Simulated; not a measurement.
Results of a calculation; reference values are marked as such.
Db I, configuration [Rn] 5f14 6d3 7s2.

Code: a radial shooting solver on a logarithmic mesh with Libxc functionals. Model: scalar-relativistic Kohn-Sham, LDA (Slater exchange, VWN5 correlation), spin-polarised, spherical densities, point nucleus; open shells are filled with parallel spins first (spin-orbit coupling, left out, can overturn this in heavy ions); hard spherical wall at 12 bohr.

Energy parts (eV):
total: -1074869.27
kinetic: 1365517.99
electron-nucleus: -2815071.85
Hartree: 390622.38
exchange-correlation: -15937.79

Orbitals (lengths in bohr, moments of r in powers of bohr; <r^-3> diverges for s and p1/2; r(90%) holds 90 % of the orbital's charge):
| orbital | occ. | eigenvalue (eV) | r(90%) | <r^-3> | <r^4> |
|---|---|---|---|---|---|
| 1s down | 1 | -162257.8 | 0.0208 | - | 9.199e-08 |
| 1s up | 1 | -162257.8 | 0.0208 | - | 9.199e-08 |
| 2s up | 1 | -32024.09 | 0.0728 | - | 0.00001172 |
| 2s down | 1 | -32024.04 | 0.0728 | - | 0.00001172 |
| 2p up | 3 | -24993.65 | 0.0743 | 85480 | 0.00001277 |
| 2p down | 3 | -24993.61 | 0.0743 | 85480 | 0.00001277 |
| 3s up | 1 | -8413.863 | 0.177 | - | 0.0004144 |
| 3s down | 1 | -8413.847 | 0.177 | - | 0.0004144 |
| 3p up | 3 | -6521.257 | 0.192 | 21880 | 0.0005663 |
| 3p down | 3 | -6521.241 | 0.192 | 21880 | 0.0005663 |
| 3d up | 5 | -5232.369 | 0.181 | 2101 | 0.0004481 |
| 3d down | 5 | -5232.341 | 0.181 | 2101 | 0.0004481 |
| 4s up | 1 | -2306.319 | 0.367 | - | 0.007892 |
| 4s down | 1 | -2306.284 | 0.367 | - | 0.007892 |
| 4p up | 3 | -1693.219 | 0.409 | 6159 | 0.01208 |
| 4p down | 3 | -1693.184 | 0.409 | 6159 | 0.01208 |
| 4d up | 5 | -1202.356 | 0.431 | 552.2 | 0.01472 |
| 4d down | 5 | -1202.316 | 0.431 | 552.3 | 0.01472 |
| 4f up | 7 | -721.9439 | 0.429 | 128.8 | 0.01415 |
| 4f down | 7 | -721.9074 | 0.429 | 128.8 | 0.01415 |
| 5s up | 1 | -553.6183 | 0.723 | - | 0.1214 |
| 5s down | 1 | -553.5424 | 0.723 | - | 0.1214 |
| 5p up | 3 | -353.5038 | 0.836 | 1670 | 0.2153 |
| 5p down | 3 | -353.4347 | 0.836 | 1670 | 0.2152 |
| 5d up | 5 | -180.8159 | 0.977 | 127.9 | 0.3982 |
| 5d down | 5 | -180.7355 | 0.977 | 127.9 | 0.3973 |
| 6s up | 1 | -84.6682 | 1.57 | - | 2.699 |
| 6s down | 1 | -84.1752 | 1.57 | - | 2.658 |
| 6p up | 3 | -37.3372 | 2.05 | 264.7 | 7.772 |
| 6p down | 3 | -36.3757 | 2.04 | 269.9 | 7.573 |
| 5f up | 7 | -23.4085 | 1.41 | 17.97 | 1.868 |
| 5f down | 7 | -23.1313 | 1.40 | 18.12 | 1.793 |
| 7s up | 1 | -7.0423 | 4.50 | - | 176.8 |
| 7s down | 1 | -5.8380 | 4.72 | - | 212.6 |
| 6d up | 3 | -3.5713 | 4.00 | 7.398 | 115.9 |
| 6d down | 0 | -2.2631 | 4.32 | 7.096 | 160.7 |
| 7p up | 0 | -1.4160 | 7.10 | 15.96 | 993.6 |
| 7p down | 0 | -0.8780 | 7.57 | 12.23 | 1256 |
| 7d up | 0 | 1.9634 | 9.56 | 0.9403 | 3739 |
| 7d down | 0 | 2.1439 | 9.65 | 1.108 | 3920 |
| 6f up | 0 | 3.3303 | 9.77 | 0.01518 | 4199 |
| 6f down | 0 | 3.4384 | 9.83 | 0.01097 | 4384 |

The highest occupied level is 6d up at -3.571 eV. Summed over all electrons, <r^2> = 86.08 bohr^2, which gives a Langevin (diamagnetic) susceptibility term of -68.2 x 10^-6 cm^3/mol. Spin moment in Bohr magnetons: 3. The pressure on the wall is 0.000877 GPa. The density falls to 0.001 e/bohr^3 at r = 4.87 bohr.

The run behind this took 0.59 s (wall time) on one thread (processor not recorded).
